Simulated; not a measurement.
Q: Charge is removed step by step from the 2s level of the xenon ion Xe2+, starting from [Kr] 4d10 5s2 5p4. Method: scalar-relativistic Kohn-Sham, BLYP, spin-unpolarised, spherical densities, finite nucleus; Fermi nuclear charge, rms radius 4.7859 fm; computed with a radial shooting solver on a logarithmic mesh with Libxc functionals. At the starting occupation the eigenvalue is -5371.4 eV. Estimate the energy to remove one whole electron from this level, the eigenvalue at the end, and how far E(n) bends from a straight line.

A: Delta-SCF 5434.3 eV; final eigenvalue -5506.4 eV; the deviation from the straight line is -16.905 eV at 0.5 electron removed, the largest on the grid computed. Slater's transition state (half an electron removed) gives 5438.6 eV. Integrating minus the eigenvalue over the occupation (Janak's theorem) gives 5438.7 eV. In this scalar-relativistic scheme the density is built from large components alone, so the theorem holds only approximately. The mean slope of the eigenvalue, de/dn, is 135 eV per electron.

Time and hardware: 11 timed runs behind this took 0.12 to 0.16 s of wall time each (median 0.14 s), on one thread (processor not recorded).
